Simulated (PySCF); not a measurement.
**C₈H₁₁N: calculation and literature**

Mapped SMILES: `[CH3:1][NH:2][CH2:3][c:4]1[cH:5][cH:6][cH:7][cH:8][cH:9]1`. Hydrogens are named by the atom that carries them.

Published estimates (parent shift plus substituent increments) and measurements: δ $^{13}$C C5/C9 128.2; C6/C8 128.2; C7 126.7 ppm (estimated from measurements, as parent shift plus tabulated substituent increment; solution, not stated per compound (mostly CDCl3 or CCl4); Pretsch, Buehlmann, Badertscher, Structure Determination of Organic Compounds, 4th ed. (2009)).

Non-relativistic, rapidly exchanging positions averaged, one conformer, no solvent model. Shielding tensors at KT2/pcSseg-1 (GIAO); coordinates at the PBE0-D3(BJ)/def2-SVP level; PySCF 2.14.0 with density-fitted response routines.

Question: How close does the calculation come?

Answer: 
Reference values: estimated from measurements, as parent shift plus tabulated substituent increment (solution, not stated per compound (mostly CDCl3 or CCl4); Pretsch, Buehlmann, Badertscher, Structure Determination of Organic Compounds, 4th ed. (2009)).
```csv
atoms,quantity,reference,computed,"computed, scaled"
C5/C9,δ $^{13}$C,128.2,122.2,126.8
C6/C8,δ $^{13}$C,128.2,123.1,127.8
C7,δ $^{13}$C,126.7,122.3,127.0
```

Computed shifts are σ(ref) − σ with the named reference compound (TMS for H and C) calculated as an isolated molecule at the same level. The measured values may be among those fitted. Empirical linear scaling, fitted to shifts measured mostly in CDCl3 for H and C (δ vs TMS): $^{13}$C: δ = 192.54 − 1.076σ (rms 1.2 ppm, 39 shifts, 2.4 ppm with the 5 outliers that the fit left out). A few per cent of atoms miss by over 2 rms, more outside the fitted compound classes.

Question: How far are the unscaled $^{13}$C shifts from the references?

Answer: Mean signed difference -5.17 ppm, mean absolute 5.17 ppm over 3 comparisons; the largest is -6.0 ppm at C5/C9 (aromatic CH).

The KT2/pcSseg-1 NMR shielding run behind this (20 atoms in its input) took 53 s (wall time) on one thread (processor not recorded).
